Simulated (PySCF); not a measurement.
Ga(OH)3(NH3) (GaH₆NO₃), SMILES N.[OH][Ga]([OH])[OH] (of its parts, which are bonded in the computed structure), neutral, multiplicity 1. Atoms are numbered in the order given.

```xyz
11

Ga     0.0000     0.0000     0.1914
O      1.3245     1.2053     0.4537
H      2.0186     0.8567     1.0262
O      0.3815    -1.7497     0.4537
H     -0.2673    -2.1766     1.0262
O     -1.7061     0.5444     0.4537
H     -1.7513     1.3198     1.0262
N      0.0000     0.0000    -1.8862
H     -0.9148     0.2941    -2.2325
H      0.2027    -0.9393    -2.2325
H      0.7121     0.6452    -2.2325
```

The structure is a stationary point at r2SCAN-D4/def2-SVP. Other conformers were not sampled.

Method: PBE/def2-TZVP run with PySCF.

ESP charges are fitted to the potential on shells at 1.4 to 2.0 van der Waals radii. Atomic charges (e):

```
atom  Löwdin  meta-Löwdin  ESP fit  Mulliken
----  ------  -----------  -------  --------
Ga1    -0.29   (withheld)     0.83      0.45
O2     -0.22        -0.74    -0.78     -0.56
H3      0.16   (withheld)     0.37      0.30
O4     -0.22        -0.74    -0.77     -0.56
H5      0.16   (withheld)     0.37      0.30
O6     -0.22        -0.74    -0.77     -0.56
H7      0.16   (withheld)     0.37      0.30
N8     -0.07   (withheld)    -0.30     -0.51
H9      0.18         0.27     0.22      0.28
H10     0.18         0.27     0.22      0.28
H11     0.18         0.27     0.22      0.28
```

Fill in the missing entries. (The exact figures need the calculation; the answer reports its results.)


- Ga1, meta-Löwdin: 0.92
- H3, meta-Löwdin: 0.33
- H5, meta-Löwdin: 0.33
- H7, meta-Löwdin: 0.33
- N8, meta-Löwdin: -0.48
